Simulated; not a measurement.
Reactions of C3H8F3NZr (`CC(C)[NH][Zr]([F])([F])[F]`).

Gas-phase electronic energies from the program, PBE0-D4/def2-TZVP geometries. CCSD(T)/CBS is the MP2 limit (def2-TZVPP, def2-QZVPP) plus CCSD(T) − MP2 in def2-TZVPP, frozen cores. This one scheme is used for every species. Functionals use def2-TZVPP. def2 core potentials past Kr. For Br, Cd, In, Zr outer-core shells are correlated without core-valence functions, which leaves a few kJ/mol of doubt a bond. Scalar relativity is left out up to krypton. One conformer a species, not always the lowest.

| reaction | r2SCAN-D4 (eV) | B2PLYP (eV) | CCSD/CBS(def2) (eV) | CCSD(T)/CBS(def2) (eV) |
| --- | --- | --- | --- | --- |
| `CC(C)[NH][Zr]([F])([F])[F]` + H₂S → `[F][Zr]([F])([F])[SH]` + `CC(C)N` | -0.20 | -0.18 | -0.12 | -0.12 |
| `CC(C)[NH][Zr]([F])([F])[F]` + `[OH][InH][F]` → `CC(C)[O][InH][F]` + `[NH2][Zr]([F])([F])[F]` | 0.14 | 0.16 | 0.17 | 0.19 |
| `CC(C)[NH][Zr]([F])([F])[F]` + `[OH][Cd][OH]` → `CC(C)[O][Cd][OH]` + `[NH2][Zr]([F])([F])[F]` | 0.13 | 0.14 | 0.22 | 0.24 |
| `CC(C)[NH][Zr]([F])([F])[F]` + HBr → `[F][Zr]([F])([F])[Br]` + `CC(C)N` | -0.93 | -0.93 | -0.88 | -0.86 |

Largest T1 diagnostic: 0.018, for `[F][Zr]([F])([F])[SH]`.

Wall-clock times of runs on species here: PBE0-D4/def2-TZVP vibrational analysis (8 runs), 2.9 s to 2.1 min each. They ran on 2 to 4 threads of various AMD EPYC and Arm Neoverse processors (where recorded), plus one NVIDIA H100 GPU for one of the runs. Some shared hosts and GPUs; development build.
